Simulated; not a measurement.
Results of a calculation; reference values are marked as such.
Ra, 88 electrons, occupied as [Rn] 7s2 (the NIST ground configuration). Code: a radial shooting solver on a logarithmic mesh with Libxc functionals. Model: Dirac Kohn-Sham, PBE, spin-unpolarised, spherical densities, point nucleus.

Normalised radial functions P(r) = r R(r) (large component), r in bohr:

```
   r/bohr * 6p1/2, o 7s1/2 (the largest magnitude, 0.843, reaches the edge; | marks zero, & curves that meet)
 0.001087                             *o
 0.001276                             *o
 0.001497                             *o
 0.001771                             *o
 0.002078                             *o
 0.002439                             |&
 0.002862                             |&
 0.003386                             |&
 0.003973                             |&
 0.004662                             |&
 0.005471                             |&
 0.006472                             |o*
 0.007595                             |o*
 0.008913                             |o*
  0.01046                             |o *
  0.01237                             |o *
  0.01452                             o   *
  0.01704                             o   *
     0.02                             o   *
  0.02347                            o|    *
  0.02776                            o|    *
  0.03257                           o |   *
  0.03823                           o |   *
  0.04486                           o |  *
  0.05307                            o|*
  0.06227                            *o
  0.07308                         *   o
  0.08576                       *     |o
   0.1014                      *      | o
    0.119                       *     | o
   0.1397                         *   | o
   0.1639                             *o
   0.1939                            o|   *
   0.2276                          o  |       *
   0.2671                          o  |        *
   0.3134                          o  |       *
   0.3708                            o| *
   0.4351                        *    | o
   0.5106                  *          |   o
   0.5992               *             |    o
   0.7031                 *           |   o
   0.8318                        *    o
   0.9761                         o   |    *
    1.145                      o      |              *
    1.344                     o       |                      *
     1.59                       o     |                          *
    1.866                           o |                          *
     2.19                             |  o                   *
     2.57                             |        o       *
     3.04                             |          * o
    3.567                             |      *        o
    4.186                             |  *             o
    4.912                             |*              o
    5.811                             |*           o
    6.819                             *        o
    8.003                             *     o
    9.391                             *  o
    11.11                             * o
    13.04                             *o
     15.3                             &
```

6p1/2: eigenvalue -20.714 eV, 4 radial nodes at r = 0.0564, 0.166, 0.391, 0.909 bohr, <r> = 1.92 bohr, 90 % of the charge inside 2.78 bohr. 7s1/2: eigenvalue -3.281 eV, 6 radial nodes at r = 0.0166, 0.0678, 0.174, 0.385, 0.837, 2.00 bohr, <r> = 4.74 bohr, 90 % of the charge inside 6.94 bohr.

Timing: the run behind this took 0.22 s on one thread (processor not recorded).
